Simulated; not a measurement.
A set of 12 reactions (group exchange), with CCSD(T)/CBS values in kJ/mol:

| reaction | ΔE |
| --- | --- |
| `[SiH3][Ge]([SiH3])([Cl])[Cl]` + CH₄ → `[CH3][Ge]([SiH3])([Cl])[Cl]` + SiH₄ | 25.0 |
| `BN(CC)[Si](C)(C)C` + `CF` → `C[Si](C)(C)F` + `BN(C)CC` | -132.2 |
| `CC(C)[O][GaH2]` + `F/C=C(F)/C(F)=C/F` → `CC(C)[O][GaH][F]` + `F/C=C/C(F)=C\F` | -204.2 |
| `CN([SiH3])[SiH2]O` + `[AlH2][Cl]` → `O[SiH2][AlH][Cl]` + `CN[SiH3]` | 82.8 |
| `S[CH]([GaH2])[SeH]` + `CO[SiH2]C` → `CO[SiH](C)[SeH]` + `S[CH2][GaH2]` | -117.7 |
| `OC(O)[NH][SbH2]` + `[CH3][AlH][SiH3]` → `[CH3][AlH][SiH2][SbH2]` + `NC(O)O` | -89.4 |
| `C[Se][SiH2]N` + SiH₄ → `N[SiH2][Se][SiH3]` + CH₄ | -122.0 |
| `C[Si](O)(F)S` + `BF` → `C[Si](O)(S)BF` + H–F | 181.2 |
| `BN(CC)[Si](C)(C)C` + CH₄ → `C[SiH](C)C` + `BN(C)CC` | 125.2 |
| `C=CCC(C#N)(C#N)C#N` + `C#N` → `N#CC(C#N)(C#N)C#N` + `C=CC` | 77.1 |
| `CO[Si](N)(O)F` + SiH₄ → `CO[Si](N)(O)[SiH3]` + H–F | 171.8 |
| `CB[BH][GaH2]` + `[CH3][GeH3]` → `C[BH][GeH2][CH3]` + `[BH2][GaH2]` | 27.9 |

Program: an electronic-structure code. Geometries: PBE0-D4/def2-TZVP. ΔE: electronic, gas phase. CCSD(T)/CBS adds triple-zeta CCSD(T) − MP2 to the extrapolated MP2 energy (def2 sets, frozen cores). This one scheme is used for every species. Double bonds are as drawn, so ΔE can hold a change between cis and trans. Functionals use def2-TZVPP. B3LYP here is the variant with VWN-RPA as its local correlation; programs differ in this. def2 core potentials past Kr. For Ga, Ge, Sb, Se outer-core shells are correlated without core-valence functions, which leaves a few kJ/mol of doubt a bond. Scalar relativity is left out up to krypton. Each species was taken in one conformer, which may not be the lowest. Close contacts that the SMILES don't draw, and that count in the energies: Ga···S 2.61 Å in `S[CH]([GaH2])[SeH]`; Ga···S 2.62 Å in `S[CH2][GaH2]`.

Q: Give the mean, mean absolute and largest difference (level minus CCSD(T)/CBS, kJ/mol) for: PBE-D4, ωB97X-V, ωB97M-V, B2PLYP, r2SCAN, B3LYP, HF/def2-TZVPP, MP2/def2-TZVPP, CCSD/def2-TZVPP, CCSD(T)/def2-TZVPP, MP2/def2-QZVPP, HF/CBS(def2), MP2/CBS(def2), CCSD/CBS(def2). (An estimate is asked.)

A: The calculation gave: 
| level | mean | mean absolute | largest |
| --- | --- | --- | --- |
| PBE-D4 | -4.1 | 12.8 | -24.4 |
| ωB97X-V | 2.2 | 4.5 | 12.6 |
| ωB97M-V | 3.1 | 3.9 | 8.4 |
| B2PLYP | 1.2 | 6.3 | 11.7 |
| r2SCAN | -0.4 | 6.3 | 15.0 |
| B3LYP | 0.3 | 10.1 | -19.1 |
| HF/def2-TZVPP | 6.0 | 13.1 | 42.4 |
| MP2/def2-TZVPP | 1.0 | 4.5 | -11.4 |
| CCSD/def2-TZVPP | 1.8 | 4.0 | 10.3 |
| CCSD(T)/def2-TZVPP | 1.4 | 2.8 | 6.2 |
| MP2/def2-QZVPP | 0.4 | 4.3 | -11.7 |
| HF/CBS(def2) | 6.7 | 13.7 | 44.6 |
| MP2/CBS(def2) | -0.4 | 4.3 | -11.9 |
| CCSD/CBS(def2) | 0.4 | 2.2 | 5.9 |

The largest T1 diagnostic in the set is 0.015, for `N#CC(C#N)(C#N)C#N` (customary mark 0.02).

CCSD(T)/CBS is a level of theory with its own doubt, and the functionals carry their triple-zeta basis error, so these figures describe this set and don't rank the functionals.

Wall times of runs on species here (2 to 24 atoms): PBE-D4/def2-TZVPP single point (41 runs), 0.2 to 15 s each on 2 to 4 threads, plus one NVIDIA H100 GPU for 9 of the runs; CCSD(T)/def2-QZVPP single point (7 runs), 0.75 to 16 s each on 2 to 4 threads; B97M-V/def2-TZVPP single point (34 runs), 0.45 to 25 s each on 2 to 4 threads, plus one NVIDIA H100 GPU for 4 of the runs; wB97M-V/def2-TZVPP single point (41 runs), 0.55 to 34 s each on 2 to 4 threads, plus one NVIDIA H100 GPU for 9 of the runs; PBE0-D4/def2-TZVP relaxation (41 runs), 0.76 s to 6.4 min each on 2 to 4 threads, plus one NVIDIA H100 GPU for 9 of the runs; PBE0-D4/def2-TZVP vibrational analysis (33 runs), 1.2 s to 17 min each on 2 to 4 threads, plus one NVIDIA H100 GPU for 3 of the runs. They ran on various AMD EPYC, Arm Neoverse and Intel Xeon processors (where recorded). Some hosts and some GPUs were shared with other jobs. The program was a development build.
